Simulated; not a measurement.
Values are calculated unless marked as measured or tabulated.
Og I, configuration [Rn] 5f14 6d10 7s2 7p6 (a chosen configuration; the ground configuration is not known).

Level of theory: scalar-relativistic Kohn-Sham, LDA (Slater exchange, Perdew-Wang correlation), spin-polarised, spherical densities, point nucleus (a radial shooting solver on a logarithmic mesh with Libxc functionals).

Energy parts (eV):
total: -1482074.57
kinetic: 2152014.21
electron-nucleus: -4126973.06
Hartree: 512872.83
exchange-correlation: -19988.55

Orbitals (lengths in bohr, moments of r in powers of bohr; <r^-3> diverges for s and p1/2):
orbital  occ.  eigenvalue (eV)       <r>  <r^-3>      <r^2>
1s          2        -225883.4  0.008648       -  0.0001119
2s          2        -47380.44   0.03657       -   0.001622
2p          6        -33514.01   0.03878  151500   0.001859
3s          2        -12858.84   0.09664       -    0.01077
3p          6        -9200.548    0.1093   40880    0.01391
3d         10        -7336.117    0.1015    3265    0.01203
4s          2        -3787.155    0.2064       -    0.04816
4p          6        -2611.786    0.2388   12150    0.06475
4d         10        -1904.931    0.2471   921.3    0.07009
4f         14        -1278.483    0.2331   216.1    0.06247
5s          2        -1050.686    0.4033       -     0.1820
5p          6        -654.2285    0.4782    3635     0.2565
5d         10        -390.9394    0.5355   248.1     0.3243
6s          2        -226.9251    0.7951       -     0.7030
5f         14        -154.5691    0.6116   45.69     0.4310
6p          6        -111.9999     1.000   846.3      1.116
6d         10         -36.1314     1.301   41.46      1.915
7s          2         -28.8766     1.770       -      3.498
7p          6          -7.2879     2.697   94.52      8.289

The highest occupied level is 7p at -7.288 eV. Summed over all electrons, <r^2> = 97.46 bohr^2, which gives a Langevin (diamagnetic) susceptibility term of -77.2 x 10^-6 cm^3/mol.

The calculation behind this took 0.46 s (wall time) on one thread (processor not recorded).
